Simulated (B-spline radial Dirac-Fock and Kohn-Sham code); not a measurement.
Model: relaxed Dirac-Fock hole states (ΔSCF) with Breit and QED corrections and a finite nucleus. Program: a radial finite-basis atomic code. Free atoms and ions in their tabulated ground configurations, energies from the vacuum level.

Q: Order these levels by binding energy, lowest first.
A. Pr⁵⁺ 4p3/2
B. Er⁶⁺ 4d3/2
C. Ac⁺ 4f7/2
D. Th⁵⁺ 4f7/2
E. Ca 2p1/2
F. At 4d5/2

A: B (280.8 eV), A (309.5 eV), C (323.3 eV), E (360.6 eV), D (394.5 eV), F (511.3 eV).

Q: Order these levels by binding energy, lowest first.
A. Sb 4s
B. Bi⁺ 5s
C. Lu⁵⁺ 4d3/2
D. Er⁷⁺ 4d3/2
E. Th⁺ 5s
F. Tb³⁺ 4d3/2

A: A (170.5 eV), B (184.9 eV), F (198.1 eV), C (294.1 eV), D (300.3 eV), E (315.4 eV).

Values without a named source are computed, but for edge energies of neutral atoms, which are taken from tables.
